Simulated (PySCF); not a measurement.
Steps of a relaxation of Ra(OCH3)2

Ra(OCH3)2 (singlet; a saddle point, relaxed within its symmetry). PySCF 2.14.0, RKS PBE0, Ra CRENBL with ECP78, O def2-SVP, C def2-SVP, H def2-SVP; non-relativistic Hamiltonian with scalar-relativistic core potentials where named; density fitting; no spin-orbit coupling. Origin of the start: template. Columns: position (Å) and force (eV/Å). Energies are counted from the last step; some of the 18 steps are shown. Forces carry noise of the integration grid, about 0.01 to 0.03 eV/Å.

Run from Python with OMP_NUM_THREADS=2. Where DIIS fails, smearing, a level shift and second-order steps follow.
It took 74 s on 2 threads of Arm Neoverse V2, with other jobs on the host, from the converged density of the start.

```xyz
11
step 0  E = 0.240 eV
Ra    0.0000    0.0000   -0.2723     0.00    0.00   -0.05
O     2.1698    0.0000    0.6988     0.63    0.00    0.21
C     3.4568    0.0000    1.2747    -2.39    0.00   -0.92
H     4.2082    0.0000    0.4851     0.74    0.00   -0.21
H     3.5785    0.8900    1.8921     0.46    0.41    0.47
H     3.5785   -0.8900    1.8921     0.46   -0.41    0.47
O    -2.1698    0.0000    0.6988    -0.63    0.00    0.21
C    -3.4568    0.0000    1.2747     2.39    0.00   -0.92
H    -4.2082    0.0000    0.4851    -0.74    0.00   -0.21
H    -3.5785   -0.8900    1.8921    -0.46   -0.41    0.47
H    -3.5785    0.8900    1.8921    -0.46    0.41    0.47
```

```xyz
11
step 6  E = 0.023 eV
Ra    0.0000    0.0000   -0.6366     0.00    0.00    0.11
O     2.0846    0.0000    0.5108    -0.15    0.00   -0.11
C     3.2082    0.0000    1.2908    -0.04    0.00    0.05
H     4.1512    0.0000    0.6981     0.05    0.00   -0.03
H     3.2848    0.8866    1.9626    -0.01    0.00    0.02
H     3.2848   -0.8866    1.9626    -0.01    0.00    0.02
O    -2.0846    0.0000    0.5108     0.15    0.00   -0.11
C    -3.2082    0.0000    1.2908     0.04    0.00    0.05
H    -4.1512    0.0000    0.6981    -0.05    0.00   -0.03
H    -3.2848   -0.8866    1.9626     0.01    0.00    0.02
H    -3.2848    0.8866    1.9626     0.01    0.00    0.02
```

```xyz
11
step 11  E = 0.002 eV
Ra    0.0000    0.0000   -0.9442     0.00    0.00    0.00
O     1.9591    0.0000    0.3643     0.06    0.00    0.05
C     2.9374    0.0000    1.3235    -0.01    0.00   -0.05
H     3.9678    0.0000    0.8936    -0.03    0.00    0.02
H     2.8978    0.8866    1.9986     0.00   -0.01   -0.01
H     2.8978   -0.8866    1.9986     0.00    0.01   -0.01
O    -1.9591    0.0000    0.3643    -0.06    0.00    0.05
C    -2.9374    0.0000    1.3235     0.01    0.00   -0.05
H    -3.9678    0.0000    0.8936     0.03    0.00    0.02
H    -2.8978   -0.8866    1.9986     0.00    0.01   -0.01
H    -2.8978    0.8866    1.9986     0.00   -0.01   -0.01
```

**Question.** Where does the relaxation end?

**Answer.** It converges at step 17 in C2v:
```xyz
11
step 17  E = 0
Ra    0.0000    0.0000   -0.9665
O     1.9589    0.0000    0.3443
C     2.9131    0.0000    1.3253
H     3.9530    0.0000    0.9228
H     2.8567    0.8867    1.9987
H     2.8567   -0.8867    1.9987
O    -1.9589    0.0000    0.3443
C    -2.9131    0.0000    1.3253
H    -3.9530    0.0000    0.9228
H    -2.8567   -0.8867    1.9987
H    -2.8567    0.8867    1.9987
```

**Question.** How did the contacts change?

**Answer.** 
```csv
contact,start (Å),end (Å)
Ra1–O2 (OCH3),2.377,2.357
Ra1–O7 (OCH3),2.377,2.357
```
